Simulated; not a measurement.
Input:

```yaml
crystal:
  periodic: [false, false, false]
  atoms:
    - { symbol: B, position_ang: [-0.416135, 0.517428, -1.453238] }
    - { symbol: O, position_ang: [0.971496, 0.782215, -1.305375] }
    - { symbol: H, position_ang: [-0.789647, -0.588929, -1.76516] }
    - { symbol: H, position_ang: [-1.155931, 1.452895, -1.297658] }
    - { symbol: H, position_ang: [0.431317, 0.048598, 0.782906] }
    - { symbol: As, position_ang: [-0.638442, -0.441331, 1.73323] }
    - { symbol: H, position_ang: [1.509104, 0.002734, -1.498836] }
    - { symbol: H, position_ang: [0.105, 0.062808, 2.975148] }
    - { symbol: H, position_ang: [-0.016762, -1.836618, 1.828884] }
basis:
  gaussian: { orbitals: def2-SVP }
hamiltonian:
  xc: b3lyp
  dispersion: d4
relax:
  f_tol: 0.03
  max_steps: 50
```

Launched with:

```bash
$ dft run input.yaml --threads 2 --pin off --max-ram 3072MiB --backend cpu --events-out ev --progress --plain --runs-dir out
```

Hardware: 2 threads of Arm Neoverse V2 (shared host).

Question: Roughly how long does this run take, and how much memory?

Answer: 44 s, with a peak of 0.17 GiB, for 27 ionic steps.
